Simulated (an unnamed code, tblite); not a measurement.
Cost and result up the ladder for Si(vinyl)(OAc)3 (C8H12O6Si) (27 atoms). The state is a singlet with charge 0. Geometry: PBE-D4/def2-SVP.

```xyz
27

Si    0.455    0.340    0.101
C     1.206    1.922    0.682
C     1.105    2.345    1.958
H     1.744    2.529   -0.066
H     0.568    1.756    2.720
H     1.552    3.298    2.290
O     1.574   -0.753   -0.595
C     2.308   -0.340   -1.666
C     3.193   -1.434   -2.201
O     2.226    0.791   -2.110
H     3.795   -1.054   -3.045
H     2.568   -2.287   -2.531
H     3.853   -1.813   -1.396
O    -0.734    0.506   -1.109
C    -1.982    0.940   -0.771
C    -2.933    0.863   -1.934
O    -2.255    1.314    0.354
H    -3.893    1.339   -1.671
H    -3.099   -0.207   -2.177
H    -2.489    1.336   -2.831
O    -0.092   -0.475    1.486
C    -1.040   -1.462    1.479
C    -1.460   -1.824    2.879
O    -1.476   -1.949    0.457
H    -2.126   -2.704    2.859
H    -1.996   -0.960    3.323
H    -0.573   -2.017    3.513
```

The unnamed code on 4 threads of Arm Neoverse V2 on a shared host; xTB runs through tblite. Times are rough, summed over both states, and most runs start from the orbitals of an earlier one. PBE0-D4/def2-SVP serves as the yardstick here, not as an exact answer. The other state is a triplet.

The xTB rows come from tblite.

xTB has no spin-polarisation term.

| level | functions | wall time |
| --- | --- | --- |
| GFN2-xTB | 77 | - |
| GFN1-xTB | 89 | - |
| PBE-D4/def2-SVP | 274 | 17 s |
| PBE0-D4/def2-SVP | 274 | 27 s |

Q: Estimate what each level gives for the vertical triplet (eV).

A: 
```
           level  vertical triplet (eV)  difference from PBE0-D4/def2-SVP (eV)
        GFN2-xTB                   4.46                                   0.47
        GFN1-xTB                   4.69                                   0.70
 PBE-D4/def2-SVP                   4.15                                   0.16
PBE0-D4/def2-SVP                   3.99                                   0.00
```
